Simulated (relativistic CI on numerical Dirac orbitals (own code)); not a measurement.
# Energy levels of Rg⁴⁹⁺

Computed by Dirac-Coulomb-Breit CI, orbitals from a KLI potential per configuration, a model potential for QED, unscaled Slater integrals (own radial code, finite nucleus).

Configurations in the expansion (outside the closed core [Kr]): 4d¹⁰4f¹⁴5s², 4d¹⁰4f¹⁴5s5p, 4d¹⁰4f¹⁴5s5d, 4d¹⁰4f¹⁴5s5f, 4d¹⁰4f¹⁴5s5g, 4d¹⁰4f¹⁴5p5d, 4d¹⁰4f¹³5s²5p, 4d¹⁰4f¹⁴5s6s, 4d¹⁰4f¹³5s²5d, 4d¹⁰4f¹⁴5p5g, 4d¹⁰4f¹⁴5d5f, 4d¹⁰4f¹⁴5s6p, 4d¹⁰4f¹³5s²5f, 4d⁹4f¹⁴5s²5p, 4d¹⁰4f¹⁴5s6d, 4d¹⁰4f¹³5s²6s, 4d¹⁰4f¹⁴5p², 4d¹⁰4f¹³5p³, 4d¹⁰4f¹⁴5d², 4d¹⁰4f¹³5p5d², 4d¹⁰4f¹⁴5f², 4d¹⁰4f¹³5p5f², 4d¹⁰4f¹⁴5p5f, 4d¹⁰4f¹³5p²5f, 4d¹⁰4f¹⁴5g², 4d¹⁰4f¹³5p5g², 4d¹⁰4f¹⁴5d5g, 4d¹⁰4f¹³5p5d5g. Double excitations out of closed p, d and f shells are left out; levels of such configurations are missing from the list, as are those of other unlisted configurations, and high levels can miss mixing partners. These lack a partner that the ground configuration has and come out too high: 4d¹⁰4f¹³5s²5d, 4d⁹4f¹⁴5s²5p, 4d¹⁰4f¹³5s²6s, 4d¹⁰4f¹³5s²5f.

| No. | Configuration | Term | J | E (eV) | % | Next component (%) | Lifetime (s) | jj configuration (%) |
| --- | --- | --- | --- | --- | --- | --- | --- | --- |
| 1 | 4d¹⁰4f¹⁴5s² | ¹S | 0 | 0.000 | 100 |  |  | closed (100) |
| 2 | 4d¹⁰4f¹⁴5s5p | ³P° | 0 | 99.628 | 100 |  |  | 5s 5p1/2 (100) |
| 3 | 4d¹⁰4f¹⁴5s5p | ³P° | 1 | 107.469 | 70 | 30 ¹P° | 2.36e-11 | 5s 5p1/2 (100) |
| 4 | 4d¹⁰4f¹⁴5p² | ³P | 0 | 223.539 | 68 | 32 ¹S | 4.72e-12 | 5p1/2^2 (100) |
| 5 | 4d¹⁰4f¹⁴5s5p | ³P° | 2 | 361.535 | 100 |  | 8.65e-09 | 5s 5p3/2 (100) |
| 6 | 4d¹⁰4f¹⁴5s5p | ¹P° | 1 | 375.240 | 70 | 30 ³P° | 2.14e-13 | 5s 5p3/2 (100) |
| 7 | 4d¹⁰4f¹³5s²5p | ³D | 3 | 477.482 | 56 | 29 ³F | 7.60e-08 | 4f7/2^7 5p1/2 (100) |
| 8 | 4d¹⁰4f¹⁴5p² | ³P | 1 | 477.718 | 100 |  | 2.82e-13 | 5p1/2 5p3/2 (100) |
| 9 | 4d¹⁰4f¹³5s²5p | ³G | 4 | 478.138 | 42 | 33 ¹G | 1.15e-03 | 4f7/2^7 5p1/2 (100) |
| 10 | 4d¹⁰4f¹⁴5p² | ¹D | 2 | 479.381 | 64 | 33 ³P | 4.19e-13 | 5p1/2 5p3/2 (97) |
| 11 | 4d¹⁰4f¹³5s²5p | ³G | 3 | 512.929 | 74 | 18 ¹F | 5.69e-07 | 4f5/2^5 4f7/2^8 5p1/2 (100) |
| 12 | 4d¹⁰4f¹³5s²5p | ³F | 2 | 514.881 | 43 | 33 ¹D | 4.20e-11 | 4f5/2^5 4f7/2^8 5p1/2 (100) |
| 13 | 4d¹⁰4f¹⁴5s5d | ³D | 1 | 533.623 | 100 |  | 1.84e-13 | 5s 5d3/2 (100) |
| 14 | 4d¹⁰4f¹⁴5s5d | ³D | 2 | 537.459 | 70 | 28 ¹D | 1.61e-13 | 5s 5d3/2 (97) |
| 15 | 4d¹⁰4f¹⁴5s5d | ³D | 3 | 578.237 | 100 |  | 9.87e-13 | 5s 5d5/2 (100) |
| 16 | 4d¹⁰4f¹⁴5s5d | ¹D | 2 | 584.723 | 69 | 30 ³D | 8.28e-13 | 5s 5d5/2 (97) |
| 17 | 4d¹⁰4f¹⁴5p5d | ³F° | 2 | 640.142 | 75 | 20 ¹D° | 6.91e-12 | 5p1/2 5d3/2 (100) |
| 18 | 4d¹⁰4f¹⁴5p5d | ³D° | 1 | 654.482 | 51 | 31 ¹P° | 1.42e-13 | 5p1/2 5d3/2 (100) |
| 19 | 4d¹⁰4f¹⁴5p5d | ³P° | 2 | 692.580 | 48 | 35 ³D° | 9.19e-13 | 5p1/2 5d5/2 (100) |
| 20 | 4d¹⁰4f¹⁴5p5d | ³F° | 3 | 693.150 | 48 | 29 ¹F° | 1.15e-12 | 5p1/2 5d5/2 (99) |
| 21 | 4d¹⁰4f¹³5s²5p | ³G | 5 | 739.429 | 100 |  | 8.59e-09 | 4f7/2^7 5p3/2 (100) |
| 22 | 4d¹⁰4f¹⁴5p² | ³P | 2 | 740.063 | 63 | 33 ¹D | 1.51e-13 | 5p3/2^2 (97) |
| 23 | 4d¹⁰4f¹³5s²5p | ¹D | 2 | 740.269 | 53 | 41 ³D | 4.95e-12 | 4f7/2^7 5p3/2 (96) |
| 24 | 4d¹⁰4f¹³5s²5p | ¹F | 3 | 741.939 | 43 | 40 ³D | 4.56e-09 | 4f7/2^7 5p3/2 (100) |
| 25 | 4d¹⁰4f¹³5s²5p | ³F | 4 | 743.841 | 71 | 24 ¹G | 8.30e-09 | 4f7/2^7 5p3/2 (100) |
| 26 | 4d¹⁰4f¹⁴5p² | ¹S | 0 | 747.717 | 68 | 32 ³P | 1.58e-13 | 5p3/2^2 (100) |
| 27 | 4d¹⁰4f¹³5s²5p | ³D | 1 | 773.343 | 100 |  | 1.79e-09 | 4f5/2^5 4f7/2^8 5p3/2 (100) |
| 28 | 4d¹⁰4f¹³5s²5p | ³G | 4 | 775.968 | 53 | 42 ¹G | 8.52e-09 | 4f5/2^5 4f7/2^8 5p3/2 (100) |
| 29 | 4d¹⁰4f¹³5s²5p | ³F | 2 | 777.521 | 53 | 35 ³D | 2.13e-09 | 4f5/2^5 4f7/2^8 5p3/2 (99) |
| 30 | 4d¹⁰4f¹³5s²5p | ³F | 3 | 779.084 | 49 | 25 ¹F | 7.97e-09 | 4f5/2^5 4f7/2^8 5p3/2 (100) |

Energies count from the lowest computed level; ° marks odd parity; lifetimes are radiative, by E1, M1, E2, M2, E3 decay to levels of this space only; some are left blank where a channel outside the calculation adds to the decay or the decay crosses a small, uncertain gap. Filled j subshells are mostly left out of the jj labels.

The mean weight of the leading LS term, summed over parents, in these 30 levels is 70 %, and that of the leading jj configuration (from the same eigenvectors) 99 %, so jj coupling describes them better and the LS labels are nominal.

At this charge energies of transitions that change n are usually good to better than 1 %, and those within a shell (Δn = 0) to a few per cent.

LS names give the leading component of a level, which can be under half, so a name can repeat, a term be missing and a line seem to break the LS rules.

The calculation behind this took 8.4 s (wall time) on one thread of Intel Xeon Platinum 8488C (Sapphire Rapids). The host was shared, so the time is rough.
